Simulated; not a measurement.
B+, configuration [He] 2s2. All-electron calculation, non-relativistic Kohn-Sham, PBE, spin-polarised, spherical densities, point nucleus. Program: a radial shooting solver on a logarithmic mesh with Libxc functionals.

Radial electron density D(r) = 4 pi r^2 rho(r):

```
   r/bohr * D(r) (the largest magnitude, 5.12, reaches the edge; | marks zero)
  0.02779 |     *
  0.03083 |      *
  0.03421 |       *
  0.03766 |         *
  0.04179 |          *
  0.04637 |            *
  0.05145 |               *
  0.05664 |                 *
  0.06284 |                    *
  0.06973 |                       *
  0.07737 |                          *
  0.08517 |                              *
   0.0945 |                                 *
   0.1049 |                                     *
   0.1164 |                                         *
   0.1281 |                                            *
   0.1421 |                                                *
   0.1577 |                                                   *
   0.1736 |                                                    *
   0.1926 |                                                      *
   0.2137 |                                                      *
   0.2371 |                                                     *
    0.261 |                                                   *
   0.2896 |                                                *
   0.3214 |                                           *
   0.3566 |                                      *
   0.3925 |                                 *
   0.4356 |                           *
   0.4833 |                      *
    0.532 |                 *
   0.5903 |             *
    0.655 |          *
   0.7268 |        *
      0.8 |        *
   0.8877 |        *
    0.985 |         *
    1.093 |          *
    1.203 |           *
    1.335 |            *
    1.481 |            *
    1.644 |            *
    1.809 |          *
    2.007 |         *
    2.228 |       *
    2.452 |     *
    2.721 |   *
    3.019 | *
     3.35 |*
    3.687 |*
    4.091 *
     4.54 *
    5.037 *
    5.545 *
    6.153 *
```

D(r) has 2 maxima, at r = 0.207, 1.43 bohr, and minima at 0.813 bohr, inside which lie 2.06 electrons.

Timing: the run behind this needed 0.07 s (wall time) on one thread (processor not recorded).
